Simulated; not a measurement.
A set of 12 reactions (group exchange), with CCSD(T)/CBS values in kJ/mol:

| reaction | ΔE |
| --- | --- |
| `OCB[SiH2]F` + `[SnH4]` → `F[SiH2][BH][SnH3]` + CH₃OH | -9.4 |
| `CC(C)(C)c1ccc(O)cc1` + CH₄ → `Cc1ccc(C(C)(C)C)cc1` + H₂O | -27.6 |
| `CC(C)[NH][Al]([F])[F]` + `[SiH3][O][ZnH]` → `[F][Al]([F])[Zn][O][SiH3]` + `CC(C)N` | 37.4 |
| `CC(S)[SiH2]F` + CH₄ → `C[SiH2]C(C)S` + H–F | 144.1 |
| `O[SiH2][S][GeH3]` + `[OH][GeH3]` → `[OH][GeH2][GeH3]` + `O[SiH2]S` | 19.3 |
| `[OH][GaH][BH]BF` + SiH₄ → `[OH][GaH][BH][SiH3]` + `BF` | 0.7 |
| `C[O][GaH][Br]` + `[AlH2][SiH]([SiH3])Cl` → `C[Si]([AlH2])([SiH3])Cl` + `[OH][GaH][Br]` | -102.3 |
| `CC(S)[SiH2]F` + `CC(C)C(N)=O` → `NC(=O)[SiH2]F` + `CC(C)C(C)S` | 34.7 |
| `F[SiH](S)[GaH2]` + `CSC(=N)N` → `CS[SiH](F)S` + `N=[C](N)[GaH2]` | -69.5 |
| `C[N]([SiH3])[ZnH]` + `NC[SiH3]` → `N[CH]([SiH3])[ZnH]` + `CN[SiH3]` | 61.0 |
| `[CH3][Al]([SiH3])[SH]` + `CC(C)Cl` → `[CH3][Al]([SiH3])[Cl]` + `CC(C)S` | -51.2 |
| `SC1N=[C]1[GaH2]` + `C=COC` → `C=[C]([GaH2])OC` + `SC1C=N1` | -1.1 |

Isolated molecules relaxed with PBE0-D4/def2-TZVP; ΔE leaves out vibrations. CCSD(T)/CBS adds triple-zeta CCSD(T) − MP2 to the extrapolated MP2 energy (def2 sets, frozen cores). This one scheme is used for every species. DFT in def2-TZVPP. B3LYP here is the variant with VWN-RPA as its local correlation; programs differ in this. def2 core potentials past Kr. For Br, Ga, Ge, Sn outer-core shells are correlated without core-valence functions, which leaves a few kJ/mol of doubt a bond. Scalar relativity is left out up to krypton. One conformer a species, not always the lowest. Close contacts that the SMILES don't draw, and that count in the energies: H···B 1.47 Å in `OCB[SiH2]F`; Ga···S 2.84 Å in `SC1N=[C]1[GaH2]`.

Give the mean, mean absolute and largest difference (level minus CCSD(T)/CBS, kJ/mol) for: PBE0-D4, B3LYP-D4, ωB97X-V, ωB97M-V, B2PLYP, r2SCAN, PBE0, HF/def2-TZVPP, CCSD/def2-TZVPP, HF/def2-QZVPP, SCS-MP2/def2-QZVPP, HF/CBS(def2), MP2/CBS(def2), CCSD/CBS(def2). (Estimate.)

Computed: 
| level | mean | mean absolute | largest |
| --- | --- | --- | --- |
| PBE0-D4 | 3.3 | 6.6 | 17.6 |
| B3LYP-D4 | 4.0 | 5.6 | 13.4 |
| ωB97X-V | 4.0 | 4.4 | 13.0 |
| ωB97M-V | 3.6 | 4.5 | 18.1 |
| B2PLYP | 3.9 | 4.9 | 12.6 |
| r2SCAN | 7.1 | 8.3 | 21.9 |
| PBE0 | 3.7 | 7.7 | 18.2 |
| HF/def2-TZVPP | 4.1 | 10.4 | 25.3 |
| CCSD/def2-TZVPP | 1.9 | 2.8 | 6.2 |
| HF/def2-QZVPP | 4.2 | 10.8 | 26.9 |
| SCS-MP2/def2-QZVPP | 1.2 | 3.0 | 7.2 |
| HF/CBS(def2) | 4.2 | 10.9 | 27.1 |
| MP2/CBS(def2) | -0.8 | 3.4 | -8.9 |
| CCSD/CBS(def2) | -0.5 | 1.8 | -5.4 |

The largest T1 diagnostic in the set is 0.016, for `[SiH3][O][ZnH]` (customary mark 0.02).

CCSD(T)/CBS is a level of theory with its own doubt, and the functionals carry their triple-zeta basis error, so these figures describe this set and don't rank the functionals.

Wall-clock times of runs on species here (2 to 27 atoms): PBE0-D4/def2-TZVPP single point (46 runs), 0.15 to 11 s each on 2 to 4 threads, plus one NVIDIA H100 GPU for 7 of the runs; wB97X-V/def2-TZVPP single point (46 runs), 0.4 to 17 s each on 2 to 4 threads, plus one NVIDIA H100 GPU for 7 of the runs; MP2/def2-QZVPP single point (34 runs), 4.6 to 36 s each on 2 to 4 threads, plus one NVIDIA H100 GPU for 6 of the runs; PBE0-D4/def2-TZVP vibrational analysis (38 runs), 0.8 s to 4.3 min each on 2 to 4 threads, plus one NVIDIA H100 GPU for 2 of the runs. They ran on various AMD EPYC, Arm Neoverse and Intel Xeon processors (where recorded). Some hosts and some GPUs were shared with other jobs. The program was a development build.
